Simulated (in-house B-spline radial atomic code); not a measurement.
A calculation on U IV (U3+) (with a hole in an inner shell): its settings, and results tabulated from the run. Method: Dirac-Kohn-Sham B3LYP, spherical fractional occupations, Fermi nucleus of rms radius 5.8571 fm. Calculated with an all-electron radial atomic-structure program (B-spline basis).

Command:
```bash
python run_scf.py task.json out
```
Settings (nuclear radius in fm, mass in u):
```
Z                92
configuration    1s2 2s2 2p6 3s2 3p6 3d10 4s1 4p6 4d10 4f14 5s2 5p6 5d10 5f4 6s2 6p6
hamiltonian      dirac
method           b3lyp
spin_polarised   False
nucleus          fermi
rms_radius       5.8571
atomic_mass      238.05079
speed_of_light   137.035999084
```

Output (hartree, bohr):
```
 radial grid: 77 intervals, B-splines of order 8, outer radius 51.8919 bohr

 iter        energy (Eh)    residual
    1      -27998.820415    1.52e+00
    2      -28005.326019    4.15e-01
    3      -28010.287838    9.99e-02
    4      -28010.550415    2.97e-02
    5      -28010.570734    1.55e-02
    6      -28010.575977    3.21e-03
    7      -28010.576147    1.57e-03
    8      -28010.576240    1.55e-04
    9      -28010.576241    4.23e-06
   10      -28010.576241    5.84e-07

 total energy                    -28010.57624
 kinetic                           34226.3335
 electron-nucleus                 -72088.0849
 Hartree                           10325.1561
 exact exchange                      -91.8596
 exchange-correlation               -382.1214

 first-order corrections (not in the total)
   Gaunt                            41.9551
   retardation                      -4.4255
   frequency dependence             -0.9982
   self-energy                      33.7869
   Uehling                          -8.4194
   Wichmann-Kroll                    0.4484
   recoil                            0.0366

 orbital      occ     eigenvalue          <r>       <r^2>       <1/r>     <1/r^3>       r_max    small
 1s1/2      2.000     -4258.3245    0.0136609 0.000262126     122.414           -    0.008131  1.27e-01
 2s1/2      2.000      -798.5506    0.0565456  0.00385952     30.9633           -     0.04857  3.00e-02
 2p1/2      2.000      -770.6785    0.0457715  0.00265739     30.9403           -     0.03465  3.02e-02
 2p3/2      4.000      -629.9502    0.0559888   0.0038212     22.7889     35332.7     0.04357  2.55e-02
 3s1/2      2.000      -203.6732     0.147171   0.0249479     11.2737           -       0.137  1.03e-02
 3p1/2      2.000      -190.8553     0.138198   0.0223946     11.1892           -      0.1268  1.03e-02
 3p3/2      4.000      -158.3478     0.156553   0.0285011      9.0364     8774.37      0.1445  8.91e-03
 3d3/2      4.000      -137.7750      0.13502   0.0213945     8.93645     1560.28      0.1111  8.79e-03
 3d5/2      6.000      -131.1832     0.140444   0.0230199     8.50132     1201.14      0.1159  8.45e-03
 4s1/2      1.000       -53.2221     0.319375    0.115266     4.84275           -      0.3047  3.75e-03
 4p1/2      2.000       -47.6157     0.317339     0.11472     4.73974           -      0.3005  3.66e-03
 4p3/2      4.000       -39.0524     0.353167    0.141666     4.00406     2336.27      0.3345  3.14e-03
 4d3/2      4.000       -29.7263     0.349394     0.14064     3.82735      390.96      0.3221  2.94e-03
 4d5/2      6.000       -28.1399     0.360107    0.149159     3.67516     293.236      0.3319  2.81e-03
 4f5/2      6.000       -15.8604     0.347918    0.141464     3.41319     72.6285      0.2818  2.47e-03
 4f7/2      8.000       -15.4443     0.353137    0.145587     3.35632     68.0285       0.286  2.42e-03
 5s1/2      2.000       -12.7830     0.662116    0.490139     2.16493           -      0.6301  1.22e-03
 5p1/2      2.000       -10.4804     0.687508    0.530769     2.05625           -      0.6472  1.13e-03
 5p3/2      4.000        -8.4042     0.764222    0.655439     1.78185     560.099      0.7171  9.52e-04
 5d3/2      4.000        -4.9693     0.852195    0.824704     1.56406     78.0186      0.7721  7.61e-04
 5d5/2      6.000        -4.6548     0.879484     0.87831     1.50587     57.6188      0.7952  7.20e-04
 5f5/2      1.714        -0.9994      1.33833     2.17307    0.990758     6.63233        1.01  3.36e-04
 5f7/2      2.286        -0.9641      1.37187     2.28753     0.96655     6.04876       1.029  3.22e-04
 6s1/2      2.000        -2.7168      1.45347     2.35694    0.916588           -       1.336  3.00e-04
 6p1/2      2.000        -2.0212       1.6085     2.89927    0.819123           -       1.451  2.45e-04
 6p3/2      4.000        -1.6642        1.821     3.71345    0.707495     91.5472       1.635  1.91e-04
```

Cost of the run: 1.9 s on 1 thread of Arm Neoverse V1, with other jobs on the host.

For the Dirac Hamiltonian the kinetic term is c α·p + (β - 1)c².

Caution: exact exchange at fractional occupations of open shells leaves self-interaction of up to several eV.
